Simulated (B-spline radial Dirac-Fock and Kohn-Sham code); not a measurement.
**2p3/2 emission of Th²⁺**

System: thorium as Th²⁺ in the configuration 1s2 2s2 2p6 3s2 3p6 3d10 4s2 4p6 4d10 4f14 5s2 5p6 5d10 5f1 6s2 6p6 6d1, inside a Watson sphere of charge -2 and radius 3 Å (a model of the Madelung potential; inside it an electron's potential energy is raised by 9.6 eV).

Input of the calculation (task.json; shells as n, l, electrons):

```json
{"items": [{
  "Z": 90,
  "q": 2,
  "cfg": [[1, 0, 2], [2, 0, 2], [2, 1, 6], [3, 0, 2], [3, 1, 6], [3, 2, 10], [4, 0, 2], [4, 1, 6], [4, 2, 10], [4, 3, 14], [5, 0, 2], [5, 1, 6], [5, 2, 10], [5, 3, 1], [6, 0, 2], [6, 1, 6], [6, 2, 1]],
  "A": 232,
  "rrms": 5.7848,
  "watson": [-2, 3.0],
  "do": ["binding", "quiet", "decay"],
  "holes": ["K", "L1", "L2", "L3", "M1", "M2", "M3", "M4", "M5", "N1", "N2", "N3", "N4", "N5", "N6", "N7"]
}]}
```

Command: `python xray_run.py task.json out`

Level of theory: independent-particle rates on relativistic LDA orbitals of the hole state (multipoles up to L = 3, Coulomb Auger matrix elements, transition energies from Dirac-Fock); a B-spline atomic structure program.

| line | multipole | energy (eV) | width (meV) | share (%) |
| --- | --- | --- | --- | --- |
| L3-M1 | E1 | 11109.1 | 142 | 4.41 |
| L3-M2 | E2 | 11462.8 | 1.80 | 0.0560 |
| L3-M3 | E2 | 12246.9 | 1.64 | 0.0507 |
| L3-M4 | E1 | 12807.4 | 249 | 7.72 |
| L3-M5 | E1 | 12966.1 | 2190 | 67.9 |
| L3-N1 | E1 | 14964.3 | 36.4 | 1.13 |
| L3-N4 | E1 | 15581.5 | 48.9 | 1.52 |
| L3-N5 | E1 | 15619.2 | 447 | 13.9 |
| L3-N7 | E2 | 15964.8 | 3.26 | 0.101 |
| L3-O1 | E1 | 16002.0 | 9.12 | 0.283 |
| L3-O4 | E1 | 16205.2 | 9.00 | 0.279 |
| L3-O5 | E1 | 16212.0 | 82.3 | 2.55 |
| L3-P1 | E1 | 16253.6 | 1.89 | 0.0586 |
| L3-P5 | E1 | 16301.0 | 0.937 | 0.0291 |

The listed lines hold 99.9 % of the radiative rate. The radiative width is 3.22 eV in the length form and 3.27 eV in the velocity form; the two differ because the transition energies are not eigenvalue differences of the potential that gave the orbitals.
